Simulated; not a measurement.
Series: M6O4(OH)4(formate)12 clusters. All species are isolated molecules in the gas phase. Each species was relaxed from one start; no search for lower structures was made at this level. Multiplicities of some members were assumed. In the def2 sets, heavy atoms carry core potentials.

The HOMO–LUMO gap from two functionals at the same geometries (PBE-D3(BJ)/def2-SVP), both: PBE-D3(BJ)/def2-SVP and PBE0-D3(BJ)/def2-SVP.

```
species                                                   PBE-D3(BJ)/def2-SVP (eV)  PBE0-D3(BJ)/def2-SVP (eV)
--------------------------------------------------------  ------------------------  -------------------------
Zr6 (Zr6O4(OH)4(HCO2)12)                                                      3.95                       6.47
Hf6 (Hf6O4(OH)4(HCO2)12)                                                      4.08                       6.64
Zr3Hf3, Hf on one face                                                        4.01                       6.55
Zr5Ti                                                                         3.05                       5.38
Zr4Hf2, Hf opposite (Zr4Hf2O4(OH)4(HCO2)12, Hf opposite)                      3.99                       6.52
```

Over these rows, drawn at random from the members with no instability flagged (it was tested for open shells, ions and some series alone), PBE minus PBE0-D3(BJ): mean -2.49 eV, from -2.56 eV to -2.33 eV.
